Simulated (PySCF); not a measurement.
A species of formula CH8F2Si3 has this rotational fingerprint, computed with PBE0/def2-SVPD in PySCF (dipole) on a GFN2-xTB geometry, gas phase:

| Quantity | Value |
| --- | --- |
| Rotational constants | A = 2539, B = 1023, C = 851.7 MHz |
| Dipole components | \|μa\| = 1.54 D, \|μb\| = 2.15 D, \|μc\| = 0.33 D |
| Inertial defect | -99.52 u·Å² |
| κ | -0.80 |

Question: Which candidate fits, each taken in the one conformer that was computed?
A. `[F:1][CH:2]([F:3])[SiH:4]([SiH3:5])[SiH3:6]` with F1–C2–Si4–Si5 60°
B. `[CH3:1][Si@:2]([F:3])([SiH3:4])[SiH2:5][F:6]` with C1–Si2–Si5–F6 86°
C. `[F:1][SiH2:2][CH2:3][SiH2:4][SiH2:5][F:6]` with F1–Si2–C3–Si4 -53°, Si2–C3–Si4–Si5 68°, C3–Si4–Si5–F6 57°

Answer: C. It is F[SiH2]C[SiH2][SiH2]F, an asymmetric top, point group C1. The candidates at the same level (rigid rotor, commonest isotopes):

| SMILES | A (MHz) | B (MHz) | C (MHz) | μa (D) | μb (D) | μc (D) | Δ (u·Å²) | point group | rotor |
| --- | --- | --- | --- | --- | --- | --- | --- | --- | --- |
| FC(F)[SiH]([SiH3])[SiH3] | 1729 | 1331 | 894.0 | 1.54 | 0.53 | 1.00 | -106.71 | C1 | asymmetric top |
| F[SiH2]C[SiH2][SiH2]F | 2539 | 1023 | 851.7 | 1.54 | 2.15 | 0.33 | -99.52 | C1 | asymmetric top |
| C[Si@](F)([SiH3])[SiH2]F | 1981 | 1170 | 969.7 | 0.50 | 0.59 | 0.90 | -165.97 | C1 | asymmetric top |

`C[Si@](F)([SiH3])[SiH2]F` has A 22 % too low; `FC(F)[SiH]([SiH3])[SiH3]` has A 32 % too low. No structure here is proved a minimum.

Time and hardware: 3 timed runs behind this (TDDFT PBE0/def2-SVPD; inputs of 14 atoms) needed 21 to 34 s of wall time each, on one thread of Arm Neoverse V2 or Intel Xeon 6975P-C. The hosts were shared with other jobs.
